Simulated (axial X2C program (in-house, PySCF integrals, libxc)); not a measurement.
Levels of NaFr⁺ by electron attachment to NaFr²⁺ (EOM-EA-CCSD)

Calculated with an in-house all-electron X2C program for linear molecules (integrals from PySCF): two-component X2C with atomic mean-field Coulomb and Gaunt terms, Gaussian nuclei, basis Fr dyall-acv3z, Na dyall-acv3z with contracted cores.

R = 5.150 Å (1.150 times 4.478 Å, the PBE0 minimum at charge 1 for the lowest determinant).

Levels of NaFr⁺ obtained by attaching an electron to NaFr²⁺:

```json
{"Ω": "1/2", "binding energy (eV)": "8.123", "above lowest (cm⁻¹)": "0", "attached spinor": "60% Na sσ, 13% Fr sσ, 11% Fr pσ", "one-particle weight": "0.99"}
{"Ω": "1/2", "binding energy (eV)": "6.512", "above lowest (cm⁻¹)": "12995", "attached spinor": "45% Fr sσ, 23% Na pσ, 22% Na sσ", "one-particle weight": "0.99"}
{"Ω": "1/2", "binding energy (eV)": "5.868", "above lowest (cm⁻¹)": "18188", "attached spinor": "59% Na pπ, 17% Fr dπ, 16% Fr pπ", "one-particle weight": "1.00"}
{"Ω": "3/2", "binding energy (eV)": "5.832", "above lowest (cm⁻¹)": "18482", "attached spinor": "63% Na pπ, 17% Fr dπ, 12% Fr pπ", "one-particle weight": "1.00"}
{"Ω": "1/2", "binding energy (eV)": "5.411", "above lowest (cm⁻¹)": "21871", "attached spinor": "40% Na pσ, 22% Fr sσ, 15% Fr dσ", "one-particle weight": "0.99"}
{"Ω": "1/2", "binding energy (eV)": "4.625", "above lowest (cm⁻¹)": "28214", "attached spinor": "48% Fr pπ, 31% Na pπ, 14% Na dπ", "one-particle weight": "0.99"}
```

Take the first Ω = 1/2 and Ω = 3/2 rows of π character: how far apart are they, and which lies lower?

E(3/2) − E(1/2) = 18482 − 18188 = 294 cm⁻¹ at EOM-EA-CCSD: regular, Ω = 1/2 lower. Splittings at this level can be off by ten to twenty per cent.

This point took 15 s on 1 thread of Arm Neoverse V2, with other jobs on the host.

Reference electrons by ω block (each with its −ω partner): 1/2: 28, 3/2: 14, 5/2: 5, 7/2: 1. 16 electrons of NaFr²⁺ correlated (inner shells frozen), 88 natural virtual spinors (a truncated set); levels can be off by some tenths of an eV. Roots sought by Ω: (1/2: 5, 3/2: 4, 5/2: 2, 7/2: 1); rows need 60 % one-particle weight and stop where some Ω has no more roots. Missing are any skipped roots, higher Ω and states of a further excitation; these come out far too high here and may in truth be low or lowest. T1 of the reference 0.003 (Lee–Taylor). The reference was not checked to be the lowest state of its species. Number of frozen shells: Fr 5 s, 4 p, 3 d, 1 f; Na 1 s.
